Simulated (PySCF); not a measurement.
Al(H)(Cl)2(SH2) (AlCl₂H₃S), SMILES S.[Cl][AlH][Cl] (of its parts, which are bonded in the computed structure), neutral, multiplicity 1.

Geometry optimised at PBE0-D3(BJ)/def2-SVP.

Level of theory: TDA-ωB97X/def2-SVPD in PySCF.

Vertical excitations. Isolated molecule, no solvent. State labels are in the subgroup Cs.

```
state  symmetry  energy (eV)  λ (nm)      f                                                                 main pairs
-----  --------  -----------  ------  -----  -------------------------------------------------------------------------
S1           A"         6.84     181  0.001                   HOMO→LUMO+1 47 %, HOMO−2→LUMO+1 27 %, HOMO−6→LUMO+1 20 %
S2           A'         7.76     160  0.045                          HOMO→LUMO 50 %, HOMO−2→LUMO 24 %, HOMO−6→LUMO 8 %
S3           A'         7.80     159  0.077                                                           HOMO→LUMO+2 68 %
S4           A"         7.98     155  0.011                    HOMO−2→LUMO+1 37 %, HOMO→LUMO+1 31 %, HOMO−1→LUMO+3 6 %
S5           A"         8.18     152  0.038                                       HOMO−1→LUMO+2 51 %, HOMO−1→LUMO 19 %
S6           A'         8.28     150  0.103                     HOMO−1→LUMO+1 36 %, HOMO→LUMO+3 34 %, HOMO−2→LUMO 11 %
S7           A'         8.34     149  0.123                   HOMO−1→LUMO+1 48 %, HOMO−3→LUMO+1 17 %, HOMO→LUMO+3 11 %
S8           A"         8.35     148  0.012  HOMO−3→LUMO 34 %, HOMO−3→LUMO+2 25 %, HOMO−3→LUMO+3 15 %, HOMO→LUMO+4 6 %
S9           A'         8.43     147  0.004   HOMO−3→LUMO+1 33 %, HOMO−2→LUMO 17 %, HOMO−2→LUMO+2 16 %, HOMO→LUMO 14 %
S10          A"         8.48     146  0.006                   HOMO−1→LUMO 51 %, HOMO−1→LUMO+2 22 %, HOMO−1→LUMO+6 10 %
T1           A"         6.46     192      0                   HOMO→LUMO+1 39 %, HOMO−2→LUMO+1 28 %, HOMO−6→LUMO+1 24 %
T2           A'         7.08     175      0        HOMO→LUMO 24 %, HOMO−2→LUMO 18 %, HOMO−6→LUMO 11 %, HOMO→LUMO+3 9 %
T3           A'         7.30     170      0                                          HOMO→LUMO+2 58 %, HOMO→LUMO+6 9 %
T4           A"         7.63     162      0    HOMO→LUMO+1 33 %, HOMO−2→LUMO+1 25 %, HOMO→LUMO+7 10 %, HOMO→LUMO+4 7 %
```
Triplets are in the Tamm–Dancoff approximation.
